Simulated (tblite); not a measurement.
Run record: molecular-dynamics run, `CC(C)C(=O)CC#N`.

Computed with GFN2-xTB (tblite), gas phase: Langevin dynamics at 300 K from the optimised GFN2-xTB geometry, time step 0.5 fs, friction 0.01 fs⁻¹, 2000 steps. The input is one job of a driver script: a line of settings, then coordinates in Å. «temperature» is in K, «steps» counts time steps and «every» is the stride of the printed frames; «frames» go on to single points.

Command:
```bash
OMP_NUM_THREADS=1 python probes_run.py task.json out
```

Input:
```
{"job": {"kind": "md", "xc": "GFN2-xTB", "basis": "xTB", "temperature": 300, "steps": 2000, "every": 50, "frames": 5}, "charge": 0, "multiplicity": 1}
C     -1.648495    -0.463480     0.392215
C     -0.422062     0.018959    -0.394360
C     -0.805235     1.139629    -1.357413
C      0.599691     0.516541     0.608337
O      0.655097     1.644225     1.012697
C      1.568827    -0.557717     1.115956
C      2.379745    -1.036006     0.028709
N      3.012963    -1.408051    -0.846919
H     -1.396509    -1.290859     1.052680
H     -2.051733     0.350574     0.990591
H     -2.417953    -0.799579    -0.298374
H     -0.000684    -0.823654    -0.952254
H     -1.594448     0.809800    -2.028046
H      0.055761     1.438689    -1.950737
H     -1.154496     2.004467    -0.799132
H      1.001140    -1.397741     1.524426
H      2.211394    -0.133768     1.891714
```

Output:
```
t/fs     T/K      E/eV
    0.0   259.0   -663.30996
   25.0   225.7   -662.90993
   50.0   231.3   -662.85139
   75.0   250.7   -662.81135
  100.0   239.0   -662.85952
  125.0   324.7   -662.84900
  150.0   324.7   -662.97734
  175.0   230.6   -662.75789
  200.0   273.2   -662.79541
  225.0   291.8   -662.68248
  250.0   309.8   -662.89914
  275.0   329.4   -663.00560
  300.0   246.5   -662.70134
  325.0   199.7   -662.73986
  350.0   208.9   -662.88412
  375.0   189.8   -662.74206
  400.0   286.2   -662.84241
  425.0   314.8   -662.74999
  450.0   278.5   -662.74886
  475.0   430.3   -662.83066
  500.0   343.6   -662.71096
  525.0   373.1   -662.85313
  550.0   258.8   -662.54000
  575.0   370.2   -662.77866
  600.0   347.0   -662.62433
  625.0   426.7   -662.71327
  650.0   364.6   -662.33904
  675.0   403.1   -662.58489
  700.0   323.3   -662.63029
  725.0   351.1   -662.65623
  750.0   320.1   -662.61482
  775.0   378.8   -662.78967
  800.0   255.5   -662.52168
  825.0   264.1   -662.55490
  850.0   215.2   -662.68591
  875.0   340.3   -662.92831
  900.0   318.1   -662.79772
  925.0   322.1   -662.79554
  950.0   250.2   -662.71947
  975.0   287.7   -662.67529
 1000.0   263.7   -662.79491
```

E is the potential energy; T comes from the kinetic energy over all 3N coordinates.

Q: Sum up the printed frames.

A: 41 frames over 1000 fs. T runs from 190 K (375 fs) to 430 K (475 fs), with a mean of 298 K over all frames and 323 K from 500 fs on. E starts at -663.310 eV, peaks 0.971 eV above that at 650 fs, and averages 0.629 eV above it from 500 fs on.

Q: Give the last frame.

A: 0.24 Å rms from the start after alignment:
```
atom  x, y, z in Å
C1     -2.681    0.433    1.147
C2     -1.454    0.557    0.253
C3     -1.738    1.588   -0.944
C4     -0.317    1.121    1.155
O5     -0.189    2.295    1.402
C6      0.631    0.108    1.873
C7      1.363   -0.804    1.029
N8      1.936   -1.445    0.318
H9     -2.404    0.073    2.158
H10    -3.194    1.397    1.297
H11    -3.324   -0.315    0.677
H12    -1.084   -0.386   -0.219
H13    -2.799    1.425   -1.330
H14    -1.004    1.426   -1.708
H15    -1.657    2.598   -0.565
H16     0.009   -0.410    2.520
H17     1.247    0.792    2.437
```

The run took 9.2 s on an Arm Neoverse V2 with one thread, shared host with 96 logical CPUs at a one-minute load of 44, and the process peaked at 0.18 GiB of memory.
